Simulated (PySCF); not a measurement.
Gas-phase reaction: GeF4 + C2H5F + C4H8 (1-butene) → Ge(CH3)4 + C2HF5

Method: PySCF energies (xtb for GFN2) plus ideal-gas RRHO corrections (1 bar). S°(298 K) at PBE0/def2-TZVP differs from the NASA 1993 table for C4H8 (1-butene) (-15 J/mol/K); whether the harmonic model or the table's entry is off was not settled. † marks an energy on the PBE0/def2-TZVP geometry and frequencies; other levels use their own. MP2 freezes the core. 6-31G* has spherical d functions here. All species are closed-shell singlets. B3LYP is the form with VWN-RPA correlation. Ge: all electrons, no relativistic terms. MP2 isn't extrapolated to the basis-set limit; its ΔH°(298 K) is 235.0 kJ in def2-SVP and 245.0 kJ in def2-TZVPP. The harmonic model lacks anharmonicity and excited electronic states, which grow with temperature; levels with a mode under 35 cm⁻¹ are left out. Internal rotation in C2H5F, C4H8 (1-butene), Ge(CH3)4, C2HF5 is treated as a harmonic vibration of one conformer, which makes the entropy rough.

```tsv
level	ΔE electronic, kJ	ΔH°(298 K), kJ	ΔS°(298 K), J/K	ΔG°(1600 K), kJ
B3LYP/6-31G*	207	202	-146	402
GFN2-xTB	356	351	-150	559
HF/6-31G*	229	224	-153	436
HF/def2-TZVP†	289	283	-149	488
M06-2X/def2-TZVP†	269	263	-149	468
MP2/def2-TZVPP†	251	245	-149	450
PBE/def2-SVP	158	154	-147	355
PBE0/def2-TZVP	212	206	-149	411
r2SCAN/def2-TZVP†	222	217	-149	421
LDA/def2-TZVP†	146	140	-149	345
ωB97M-V/def2-TZVP†	220	215	-149	419
```
ΔH° is lowest at LDA/def2-TZVP† and highest at GFN2-xTB. No reference value is set beside these.
